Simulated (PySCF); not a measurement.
PySCF job for B2HO2, SMILES O=BB=[OH+], charge +1, PBE/def2-TZVPD. The structure is a stationary point at ωB97X-D3(BJ)/def2-TZVP. The isomer is the one that the SMILES or the coordinates give; other isomers of the formula were not compared. Other conformers were not sampled.

```python
import numpy as np
from pyscf import gto, scf, dft, lo
from pyscf.data import radii
from pyscf.prop.polarizability import rks as pol

mol = gto.M(
    atom='''
    O     0.00000000    0.00000000    2.13657836
    B     0.00000000    0.00000000    0.94709918
    B     0.00000000    0.00000000   -0.70770248
    O     0.00000000    0.00000000   -1.92449379
    H     0.00000000    0.00000000   -2.89366007
    ''',
    basis='def2-TZVPD',
    charge=1,
    spin=0,
    symmetry=True,
    symmetry_subgroup='C2v',
    max_memory=1600,
    verbose=4,
)
mf = dft.RKS(mol, xc='pbe').density_fit(auxbasis='def2-universal-jkfit')
mf.grids.level = 3
mf.conv_tol = 1e-10
mf.max_cycle = 100
mf.kernel()
mf.analyze()

dm = mf.make_rdm1()
dma, dmb = (dm[0], dm[1]) if dm.ndim == 3 else (dm / 2, dm / 2)
S, Zs, sl = mol.intor('int1e_ovlp'), mol.atom_charges(), mol.aoslice_by_atom()[:, 2:]
def atom_sum(d, blocks=sl):
    return np.array([d[p0:p1].sum() for p0, p1 in blocks])
pop = {'Mulliken': (atom_sum(np.diag(dma @ S)), atom_sum(np.diag(dmb @ S)))}
for name, c in (('lowdin', lo.orth_ao(mol, 'lowdin', pre_orth_ao=None)), ('meta_lowdin', lo.orth_ao(mol, 'meta_lowdin'))):
    c = S @ c
    pop[name] = (atom_sum(np.diag(c.T @ dma @ c)), atom_sum(np.diag(c.T @ dmb @ c)))
orbo = mf.mo_coeff[:, mf.mo_occ > 0]
c = S @ lo.vec_lowdin(lo.iao.iao(mol, orbo), S)
ref = lo.iao.reference_mol(mol).aoslice_by_atom()[:, 2:]
pop['IAO'] = (atom_sum(np.diag(c.T @ dma @ c), ref), atom_sum(np.diag(c.T @ dmb @ c), ref))
for name, (a, b) in pop.items():
    print(name, 'charges', (Zs - a - b).round(4), 'spin', (a - b).round(4))
PS, RS = (dma + dmb) @ S, (dma - dmb) @ S
mayer = np.array([[(PS[a:b, c:d] * PS[c:d, a:b].T + RS[a:b, c:d] * RS[c:d, a:b].T).sum() for c, d in sl] for a, b in sl])
c = S @ lo.orth_ao(mol, 'lowdin', pre_orth_ao=None)
wa, wb = c.T @ dma @ c, c.T @ dmb @ c
wiberg = np.array([[2 * (wa[a:b, e:f]**2 + wb[a:b, e:f]**2).sum() for e, f in sl] for a, b in sl])
for i in range(mol.natm):
    for j in range(i):
        if max(mayer[i, j], wiberg[i, j]) > 0.1:
            print(f'bond order {mol.atom_symbol(j)}{j + 1}-{mol.atom_symbol(i)}{i + 1}: Mayer {mayer[i, j]:.3f}, Wiberg (Lowdin) {wiberg[i, j]:.3f}')
# multipoles about the centre of nuclear charge
Zn = np.array([gto.charge(mol.atom_pure_symbol(i)) for i in range(mol.natm)])
O = Zn @ mol.atom_coords() / Zn.sum()
R = mol.atom_coords() - O
with mol.with_common_orig(O):
    r, rr = mol.intor('int1e_r'), mol.intor('int1e_rr').reshape(3, 3, mol.nao, mol.nao)
dip = (Zs @ R - np.einsum('xij,ij->x', r, dma + dmb)) * 2.541746473
q2 = np.einsum('a,ax,ay->xy', Zs, R, R) - np.einsum('xyij,ij->xy', rr, dma + dmb)
quad = (1.5 * q2 - 0.5 * np.trace(q2) * np.eye(3)) * 1.3450342
print('dipole / D', dip.round(4), 'traceless quadrupole (Buckingham) / D A', quad.round(4))
# charges fitted to the electrostatic potential on shells of 1.4 to 2.0 van der Waals radii
rv = radii.VDW[Zn]
leb = dft.LebedevGrid.MakeAngularGrid(50)[:, :3]
pts = np.vstack([p for s in (1.4, 1.6, 1.8, 2.0) for i in range(mol.natm) for p in [mol.atom_coord(i) + s * rv[i] * leb]
                 for p in [p[(np.linalg.norm(p[:, None] - mol.atom_coords(), axis=2) >= s * rv - 1e-6).all(1)]]])
A = 1 / np.linalg.norm(pts[:, None] - mol.atom_coords(), axis=2)
V = A @ Zs - np.hstack([np.einsum('gij,ij->g', mol.intor('int1e_grids', grids=p), dma + dmb) for p in np.array_split(pts, 40)])
n = mol.natm
esp = np.linalg.solve(np.block([[A.T @ A, np.ones((n, 1))], [np.ones((1, n)), np.zeros((1, 1))]]), np.r_[A.T @ V, mol.charge])[:n]
print('ESP charges', esp.round(4))
p = pol.Polarizability(mf)
p.max_cycle_cphf = 60
try:
    alpha = p.polarizability()
except RuntimeError as err:
    print('polarisability failed:', err)
```

Log of the run:

```
PySCF version 2.14.0

[INPUT] verbose = 4
[INPUT] num. atoms = 5
[INPUT] num. electrons = 26
[INPUT] charge = 1
[INPUT] spin (= nelec alpha-beta = 2S) = 0
[INPUT] symmetry True subgroup C2v
[INPUT] Mole.unit = angstrom
[INPUT] Symbol           X                Y                Z      unit          X                Y                Z       unit  Magmom
[INPUT]  1 O      0.000000000000   0.000000000000   2.136578360000 AA    0.000000000000   0.000000000000   4.037547944072 Bohr   0.0
[INPUT]  2 B      0.000000000000   0.000000000000   0.947099180000 AA    0.000000000000   0.000000000000   1.789758063000 Bohr   0.0
[INPUT]  3 B      0.000000000000   0.000000000000  -0.707702480000 AA    0.000000000000   0.000000000000  -1.337363864875 Bohr   0.0
[INPUT]  4 O      0.000000000000   0.000000000000  -1.924493790000 AA    0.000000000000   0.000000000000  -3.636766191526 Bohr   0.0
[INPUT]  5 H      0.000000000000   0.000000000000  -2.893660070000 AA    0.000000000000   0.000000000000  -5.468225029890 Bohr   0.0

nuclear repulsion = 73.4473391683377
point group symmetry = Coov, use subgroup C2v
symmetry origin: [ 0.0000000e+00  0.0000000e+00 -6.9989851e-10]
symmetry axis x: [1. 0. 0.]
symmetry axis y: [0. 1. 0.]
symmetry axis z: [0. 0. 1.]
num. orbitals of irrep A1 = 75
num. orbitals of irrep A2 = 16
num. orbitals of irrep B1 = 36
num. orbitals of irrep B2 = 36
number of shells = 59
number of NR pGTOs = 225
number of NR cGTOs = 163
basis = def2-TZVPD
ecp = {}


[settings echo left out]
init E= -201.056026370795
HOMO (B1) = -0.465071772885133  LUMO (B1) = -0.152020488039351  gap/eV = 8.51856
cycle= 1 E= -200.078208301004  delta_E= 0.978  |g|= 1.13  |ddm|= 15.8
HOMO (A1) = -0.315826100602408  LUMO (B2) = -0.312910480066844  gap/eV = 0.07934
cycle= 2 E= -195.411218646697  delta_E= 4.67  |g|= 3.98  |ddm|= 7.91
HOMO (B2) = -0.56448598819877  LUMO (B2) = -0.331271699819807  gap/eV = 6.34608
cycle= 3 E= -200.223063298387  delta_E= -4.81  |g|= 0.751  |ddm|= 7.82
HOMO (B1) = -0.507309640843927  LUMO (B2) = -0.364028362946906  gap/eV = 3.89888
cycle= 4 E= -200.223890631899  delta_E= -0.000827  |g|= 0.759  |ddm|= 2.52
HOMO (B1) = -0.532071909054886  LUMO (B2) = -0.373917563772461  gap/eV = 4.30360
cycle= 5 E= -200.332018380108  delta_E= -0.108  |g|= 0.107  |ddm|= 0.536
HOMO (B1) = -0.539547786867087  LUMO (B2) = -0.365143552713679  gap/eV = 4.74578
cycle= 6 E= -200.334536378501  delta_E= -0.00252  |g|= 0.0635  |ddm|= 0.611
HOMO (B1) = -0.541978137845652  LUMO (B2) = -0.3651787507737  gap/eV = 4.81096
cycle= 7 E= -200.3353817871  delta_E= -0.000845  |g|= 0.00327  |ddm|= 0.113
HOMO (B1) = -0.542193586432337  LUMO (B2) = -0.365623518411195  gap/eV = 4.80472
cycle= 8 E= -200.335382337269  delta_E= -5.5e-07  |g|= 0.00242  |ddm|= 0.0161
HOMO (B1) = -0.542123977081325  LUMO (B2) = -0.365499027796978  gap/eV = 4.80621
cycle= 9 E= -200.335383569421  delta_E= -1.23e-06  |g|= 0.000621  |ddm|= 0.00558
HOMO (B1) = -0.542203587565706  LUMO (B1) = -0.365497722278341  gap/eV = 4.80841
cycle= 10 E= -200.335383664182  delta_E= -9.48e-08  |g|= 6.2e-05  |ddm|= 0.00157
HOMO (B1) = -0.542201332322749  LUMO (B1) = -0.365499182077007  gap/eV = 4.80831
cycle= 11 E= -200.33538366501  delta_E= -8.28e-10  |g|= 3.32e-06  |ddm|= 0.000112
HOMO (B1) = -0.542200839856719  LUMO (B2) = -0.365498881925392  gap/eV = 4.80831
cycle= 12 E= -200.335383665013  delta_E= -2.9e-12  |g|= 5.31e-07  |ddm|= 1.37e-05
HOMO (B1) = -0.542200907388646  LUMO (B2) = -0.365499016999383  gap/eV = 4.80830
Extra cycle  E= -200.335383665011  delta_E= 1.19e-12  |g|= 1.56e-06  |ddm|= 2.82e-06
converged SCF energy = -200.335383665011
**** SCF Summaries ****
Total Energy =                        -200.335383665011477
Nuclear Repulsion Energy =              73.447339168337678
One-electron Energy =                 -411.852238227928524
Two-electron Energy =                  138.069515394579355
Two-electron Coulomb Energy =          163.209905366811768
DFT Exchange-Correlation Energy =      -25.140389972232416
HOMO-LUMO gap [eV] =                     4.808303349845970
Wave-function symmetry = A1
occupancy for each irrep:     A1   A2   B1   B2
                               9    0    2    2
**** MO energy ****
MO #1 (A1 #1), energy= -19.1302547669388 occ= 2
MO #2 (A1 #2), energy= -18.9848474396487 occ= 2
MO #3 (A1 #3), energy= -6.90484896237618 occ= 2
MO #4 (A1 #4), energy= -6.77019011411363 occ= 2
MO #5 (A1 #5), energy= -1.30031066489187 occ= 2
MO #6 (A1 #6), energy= -1.12612475180604 occ= 2
MO #7 (A1 #7), energy= -0.918969168084097 occ= 2
MO #8 (A1 #8), energy= -0.709380431643744 occ= 2
MO #9 (B1 #1), energy= -0.681101954247358 occ= 2
MO #10 (B2 #1), energy= -0.681101954247357 occ= 2
MO #11 (A1 #9), energy= -0.573285002441086 occ= 2
MO #12 (B1 #2), energy= -0.542200907388646 occ= 2
MO #13 (B2 #2), energy= -0.542200907388647 occ= 2
MO #14 (B1 #3), energy= -0.365499016999382 occ= 0
MO #15 (B2 #3), energy= -0.365499016999383 occ= 0
MO #16 (A1 #10), energy= -0.256470200365285 occ= 0
[...]
MO #144 (B1 #33), energy= 5.55773585999465 occ= 0
MO #145 (B2 #33), energy= 5.55773585999467 occ= 0
MO #146 (B1 #34), energy= 5.59609969131493 occ= 0
MO #147 (B2 #34), energy= 5.59609969131493 occ= 0
MO #148 (A1 #66), energy= 5.955980382579 occ= 0
MO #149 (A2 #15), energy= 5.95600812619289 occ= 0
MO #150 (A1 #67), energy= 5.96449297775367 occ= 0
MO #151 (A1 #68), energy= 6.13656414281074 occ= 0
MO #152 (A2 #16), energy= 6.13660172239713 occ= 0
MO #153 (B1 #35), energy= 6.40811417286885 occ= 0
MO #154 (B2 #35), energy= 6.40811417286881 occ= 0
MO #155 (A1 #69), energy= 6.43657884832059 occ= 0
MO #156 (B1 #36), energy= 6.53343427671979 occ= 0
MO #157 (B2 #36), energy= 6.53343427671981 occ= 0
MO #158 (A1 #70), energy= 6.86547793628937 occ= 0
MO #159 (A1 #71), energy= 7.05489207323323 occ= 0
MO #160 (A1 #72), energy= 14.7389951726934 occ= 0
MO #161 (A1 #73), energy= 15.0491546549326 occ= 0
MO #162 (A1 #74), energy= 43.4346236462635 occ= 0
MO #163 (A1 #75), energy= 43.743066833962 occ= 0
 ** Mulliken pop on meta-lowdin orthogonal AOs  **
 ** Mulliken pop  **
pop of  0 O 1s            1.99993
pop of  0 O 2s            1.63207
pop of  0 O 3s            0.00498
pop of  0 O 4s            0.00068
pop of  0 O 5s            0.00054
pop of  0 O 6s            0.00030
pop of  0 O 2px           1.38591
pop of  0 O 2py           1.38591
pop of  0 O 2pz           1.70549
pop of  0 O 3px           0.00379
pop of  0 O 3py           0.00379
pop of  0 O 3pz           0.00042
pop of  0 O 4px           0.00048
pop of  0 O 4py           0.00048
pop of  0 O 4pz           0.00095
pop of  0 O 5px           0.00020
pop of  0 O 5py           0.00020
pop of  0 O 5pz           0.00033
pop of  0 O 3dxy          0.00000
pop of  0 O 3dyz          0.00308
pop of  0 O 3dz^2         0.01206
pop of  0 O 3dxz          0.00308
pop of  0 O 3dx2-y2       0.00000
pop of  0 O 4dxy          0.00000
pop of  0 O 4dyz          0.00004
pop of  0 O 4dz^2         0.00235
pop of  0 O 4dxz          0.00004
pop of  0 O 4dx2-y2       0.00000
pop of  0 O 5dxy          0.00000
pop of  0 O 5dyz          0.00027
pop of  0 O 5dz^2         0.00018
pop of  0 O 5dxz          0.00027
pop of  0 O 5dx2-y2       0.00000
pop of  0 O 4f-3          0.00000
pop of  0 O 4f-2          0.00000
pop of  0 O 4f-1          0.00020
pop of  0 O 4f+0          0.00088
pop of  0 O 4f+1          0.00020
pop of  0 O 4f+2          0.00000
pop of  0 O 4f+3          0.00000
pop of  1 B 1s            1.99955
pop of  1 B 2s            0.68263
pop of  1 B 3s            0.00809
pop of  1 B 4s            0.00050
pop of  1 B 5s            0.00136
pop of  1 B 6s            0.00019
pop of  1 B 2px           0.55984
pop of  1 B 2py           0.55984
pop of  1 B 2pz           0.82514
pop of  1 B 3px           0.00911
pop of  1 B 3py           0.00911
pop of  1 B 3pz           0.01343
pop of  1 B 4px           0.00013
pop of  1 B 4py           0.00013
pop of  1 B 4pz           0.00518
pop of  1 B 3dxy          0.00000
pop of  1 B 3dyz          0.00037
pop of  1 B 3dz^2         0.00223
pop of  1 B 3dxz          0.00037
pop of  1 B 3dx2-y2       0.00000
pop of  1 B 4dxy          0.00000
pop of  1 B 4dyz          0.00168
pop of  1 B 4dz^2         0.00039
pop of  1 B 4dxz          0.00168
pop of  1 B 4dx2-y2       0.00000
pop of  1 B 5dxy          0.00000
pop of  1 B 5dyz          0.00128
pop of  1 B 5dz^2         0.00120
pop of  1 B 5dxz          0.00128
pop of  1 B 5dx2-y2       0.00000
pop of  1 B 4f-3          0.00000
pop of  1 B 4f-2          0.00000
pop of  1 B 4f-1          0.00093
pop of  1 B 4f+0          0.00347
pop of  1 B 4f+1          0.00093
pop of  1 B 4f+2          0.00000
pop of  1 B 4f+3          0.00000
pop of  2 B 1s            1.99961
pop of  2 B 2s            0.80418
pop of  2 B 3s            0.00571
pop of  2 B 4s            0.00114
pop of  2 B 5s            0.00221
pop of  2 B 6s            0.00018
pop of  2 B 2px           0.35851
pop of  2 B 2py           0.35851
pop of  2 B 2pz           0.84517
pop of  2 B 3px           0.00955
pop of  2 B 3py           0.00955
pop of  2 B 3pz           0.00768
pop of  2 B 4px           0.00030
pop of  2 B 4py           0.00030
pop of  2 B 4pz           0.00558
pop of  2 B 3dxy          0.00000
pop of  2 B 3dyz          0.00051
pop of  2 B 3dz^2         0.00237
pop of  2 B 3dxz          0.00051
pop of  2 B 3dx2-y2       0.00000
pop of  2 B 4dxy          0.00000
pop of  2 B 4dyz          0.00148
pop of  2 B 4dz^2         0.00051
pop of  2 B 4dxz          0.00148
pop of  2 B 4dx2-y2       0.00000
pop of  2 B 5dxy          0.00000
pop of  2 B 5dyz          0.00121
pop of  2 B 5dz^2         0.00306
pop of  2 B 5dxz          0.00121
pop of  2 B 5dx2-y2       0.00000
pop of  2 B 4f-3          0.00000
pop of  2 B 4f-2          0.00000
pop of  2 B 4f-1          0.00040
pop of  2 B 4f+0          0.00327
pop of  2 B 4f+1          0.00040
pop of  2 B 4f+2          0.00000
pop of  2 B 4f+3          0.00000
pop of  3 O 1s            1.99993
pop of  3 O 2s            1.40880
pop of  3 O 3s            0.00201
pop of  3 O 4s            0.00102
pop of  3 O 5s            0.00056
pop of  3 O 6s            0.00029
pop of  3 O 2px           1.65423
pop of  3 O 2py           1.65423
pop of  3 O 2pz           1.46168
pop of  3 O 3px           0.00213
pop of  3 O 3py           0.00213
pop of  3 O 3pz           0.00314
pop of  3 O 4px           0.00087
pop of  3 O 4py           0.00087
pop of  3 O 4pz           0.00137
pop of  3 O 5px           0.00018
pop of  3 O 5py           0.00018
pop of  3 O 5pz           0.00056
pop of  3 O 3dxy          0.00000
pop of  3 O 3dyz          0.00037
pop of  3 O 3dz^2         0.00568
pop of  3 O 3dxz          0.00037
pop of  3 O 3dx2-y2       0.00000
pop of  3 O 4dxy          0.00000
pop of  3 O 4dyz          0.00008
pop of  3 O 4dz^2         0.00116
pop of  3 O 4dxz          0.00008
pop of  3 O 4dx2-y2       0.00000
pop of  3 O 5dxy          0.00000
pop of  3 O 5dyz          0.00070
pop of  3 O 5dz^2         0.00126
pop of  3 O 5dxz          0.00070
pop of  3 O 5dx2-y2       0.00000
pop of  3 O 4f-3          0.00000
pop of  3 O 4f-2          0.00000
pop of  3 O 4f-1          0.00066
pop of  3 O 4f+0          0.00234
pop of  3 O 4f+1          0.00066
pop of  3 O 4f+2          0.00000
pop of  3 O 4f+3          0.00000
pop of  4 H 1s            0.50701
pop of  4 H 2s            0.00719
pop of  4 H 3s            0.00805
pop of  4 H 2px           0.00009
pop of  4 H 2py           0.00009
pop of  4 H 2pz           0.00103
pop of  4 H 3px           0.00140
pop of  4 H 3py           0.00140
pop of  4 H 3pz           0.00168
 [note: PySCF takes these on meta-Lowdin orbitals]
 ** Mulliken atomic charges  **
charge of    0O =     -0.14911
charge of    1B =      0.30992
charge of    2B =      0.57541
charge of    3O =     -0.20826
charge of    4H =      0.47205

WARN: System has nonzero charge 1; the dipole moment is origin-dependent.
Location of origin: [0. 0. 0.]

Dipole moment(X, Y, Z, Debye):  0.00000,  0.00000, -7.36983
Mulliken charges [-0.0983  0.1758  0.4648 -0.0233  0.4809] spin [0. 0. 0. 0. 0.]
lowdin charges [ 0.2723 -0.0857  0.1587  0.4435  0.2112] spin [0. 0. 0. 0. 0.]
meta_lowdin charges [-0.1491  0.3099  0.5754 -0.2083  0.472 ] spin [0. 0. 0. 0. 0.]
IAO charges [-0.1905  0.3512  0.6123 -0.2674  0.4944] spin [0. 0. 0. 0. 0.]
bond order O1-B2: Mayer 2.399, Wiberg (Lowdin) 3.076
bond order O1-B3: Mayer 0.075, Wiberg (Lowdin) 0.430
bond order B2-B3: Mayer 1.104, Wiberg (Lowdin) 0.911
bond order B2-O4: Mayer -0.167, Wiberg (Lowdin) 0.290
bond order B3-O4: Mayer 1.924, Wiberg (Lowdin) 2.548
bond order B3-H5: Mayer 0.013, Wiberg (Lowdin) 0.192
bond order O4-H5: Mayer 0.751, Wiberg (Lowdin) 0.997
dipole / D [ 0.      0.     -7.3698] traceless quadrupole (Buckingham) / D A [[-7.2857  0.      0.    ]
 [ 0.     -7.2857  0.    ]
 [ 0.      0.     14.5714]]
ESP charges [-0.1967  0.2836  0.7984 -0.4986  0.6134]
Isotropic polarizability 28.786992598
Polarizability anisotropy 27.5891574474
```

Self-consistency was reached.
